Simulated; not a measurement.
Cf91+, configuration [He] 2s2 2p3 (the NIST ground configuration). Method: scalar-relativistic Kohn-Sham, BLYP, spin-polarised, spherical densities, finite nucleus; open shells are filled with parallel spins first (spin-orbit coupling, left out, can overturn this in heavy ions); Fermi nuclear charge, rms radius 5.84 fm (estimated from 0.836 A^(1/3) + 0.57 fm); computed with a radial shooting solver on a logarithmic mesh with Libxc functionals.

Normalised radial functions P(r) = r R(r), r in bohr:

r	2s up
0.0006167	1.0748
0.0007413	1.2063
0.000891	1.3491
0.00108	1.5093
0.001298	1.6719
0.00156	1.8409
0.001875	2.0119
0.002254	2.1788
0.002709	2.3331
0.003256	2.4631
0.003946	2.5562
0.004743	2.5850
0.005701	2.5316
0.006853	2.3700
0.008237	2.0739
0.009901	1.6192
0.0119	0.9903
0.01442	0.1489
0.01733	-0.8080
0.02083	-1.8520
0.02504	-2.8854
0.0301	-3.7781
0.03618	-4.3870
0.04349	-4.5909
0.0527	-4.3144
0.06335	-3.6330
0.07614	-2.7042
0.09153	-1.7464
0.11	-0.9553
0.1322	-0.4295
0.159	-0.1529

2s up: eigenvalue -36513 eV, 1 radial node at r = 0.0149 bohr, <r> = 0.0508 bohr, 90 % of the charge inside 0.0794 bohr.

Run time: the calculation behind this needed 0.07 s on one thread (processor not recorded).
